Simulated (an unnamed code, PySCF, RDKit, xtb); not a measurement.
Complex: HI (SMILES I) (first 2 atoms) with Si2H6 (SMILES [SiH3][SiH3]); geometry from B3LYP-D3(BJ)/def2-TZVP, rigid monomers moved along the line of their centres of mass till H2···Si3 is 4.29 Å.
(charge 0, multiplicity 1):
```xyz
10

I     -0.6121    -0.3548    -0.5704
H      0.3242    -0.2524     0.7434
Si    -0.3031     0.1294     4.9693
Si     0.1913     0.3126     7.2535
H     -1.1224    -1.0760     4.7002
H      0.9557     0.0158     4.1869
H     -1.0361     1.3248     4.4897
H     -1.0614     0.4312     8.0382
H      1.0258     1.5130     7.5013
H      0.9315    -0.8871     7.7138
```

Counterpoise-corrected where a basis set is named; no monomer relaxation. RDKit's UFF carries no charges.

Cores are frozen in the correlated methods. Filled d and f shells under p-block atoms count as core. CBS: X⁻³ extrapolation of the correlation energy, Hartree–Fock from the larger set.

Run with the unnamed code with Gaussian orbitals; PySCF for the dispersion terms; RDKit for the force fields; xtb for the GFN methods. Values without a source in brackets are computed. In def2 rows elements past Kr take small-core potentials, without spin–orbit coupling.

```
level                                                 interaction energy (kJ/mol)
----------------------------------------------------  ---------------------------
UFF                                                                          -1.6
GFN2-xTB                                                                     -3.6
r2SCAN/def2-TZVPPD                                                           -0.6
r2SCAN-D4/def2-TZVPPD                                                        -1.2
B3LYP/def2-TZVPPD                                                      (withheld)
PBE0/def2-TZVPPD                                                             -0.6
wB97X-V/def2-TZVPPD                                                          -1.4
MP2/def2-TZVPPD                                                              -1.6
MP2/CBS(def2-SVPD, def2-TZVPPD) + ΔCCSD(T)/def2-SVPD                         -1.6
```

Question: Fill in the missing entries.

Answer: 
- B3LYP/def2-TZVPPD, interaction energy (kJ/mol): 0.3
